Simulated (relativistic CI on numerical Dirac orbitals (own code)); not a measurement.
**One change at a time: Ac⁵⁵⁺**

Base calculation: Dirac-Coulomb-Breit CI, KLI orbitals optimised for each configuration, QED by a radiative potential, unscaled Slater integrals.

CI space (outside the closed core [Ar] 3d10): 4s²4p⁴, 4s4p⁵, 4s²4p³4d, 4p⁶, 4s²4p³4f, 4s4p⁴4d, 4s4p⁴4f, 4s²4p²4d4f, 4p⁵4d, 4s4p³4d², 4p⁵4f, 4s4p³4f², 4p⁴4d4f, 4s²4p³5s, 4s²4p²4f5s, 4s²4p³5p, 4p⁵5s, 4s4p³4d5s, 4s²4p³5d, 4s4p⁴5s, 4s²4p³5f, 4s4p⁴5p, 4s²4p³5g, 4p⁴4f5s, 4s4p⁴5d, 4s4p⁴5f, 4s²4p³6s, 4s²4p²4d², 4s²4p4d³, 4s²4p4d²4f, 4s4p²4d³, 4s4p²4d²4f, 4s²4p4d²5s, 4s²4p²4f², 4s²4p4d4f², 4s²4p4f³, 4s4p²4d4f², 4s4p²4f³, 4s²4p4f²5s, 4s²4p²5s², 4s²4p4d5s², 4s²4p4f5s², 4s4p²4d5s², 4s4p²4f5s². Double excitations out of closed p, d and f shells are left out; levels of such configurations are missing from the list, as are those of other unlisted configurations, and high levels can miss mixing partners. These lack a partner that the ground configuration has and come out too high: 4s²4p³5p, 4s²4p³5d, 4s4p⁴5s, 4s²4p³5f, 4s4p⁴5p.

The lowest level and the first level of each name with at least 55 % of one term (blank where a level has no safe partner in the second run):

| Level | Base (eV) | Shift (eV) |
| --- | --- | --- |
| 4s²4p⁴ ³P2 | 0.000 | 0.000 |
| 4s²4p⁴ ¹S0 | 11.845 | 0.000 |
| 4s²4p³4d ³P°0 | 211.638 | +0.220 |
| 4s²4p⁴ ³P1 | 252.746 | +0.001 |
| 4s²4p⁴ ¹D2 | 258.493 | +0.003 |
| 4s4p⁵ ³P°2 | 397.344 | +0.077 |
| 4s²4p²4d² ³P0 | 434.831 | +0.424 |
| 4s²4p³4f ³D1 | 513.181 | +1.870 |
| 4s²4p⁴ ³P0 | 515.813 | +0.005 |
| 4s²4p³4d ³G°5 | 517.203 | +0.223 |
| 4s4p⁴4d ³D1 | 616.377 | +0.296 |
| 4s4p⁴4d ³P0 | 622.920 | +0.297 |

At this charge energies of transitions that change n are usually good to better than 1 %, and those within a shell (Δn = 0) to a few per cent.

**Question.** One thing was changed in a second run, which moved the levels as shown. Which?
A. configuration mixing switched off
B. P86 correlation estimate
C. Breit term removed
D. only the first 3 configurations
E. QED terms removed

**Answer.** B. P86 correlation estimate. A correlation estimate moves all levels of a configuration together before mixing; mixed levels move by a weighted share.

LS names give the leading component of a level, which can be under half, so a name can repeat, a term be missing and a line seem to break the LS rules.

Time and hardware: two timed runs behind this took 16 s of wall time each, on one thread of Intel Xeon 6975P-C (Granite Rapids). The hosts were shared with other jobs, which can slow a run.
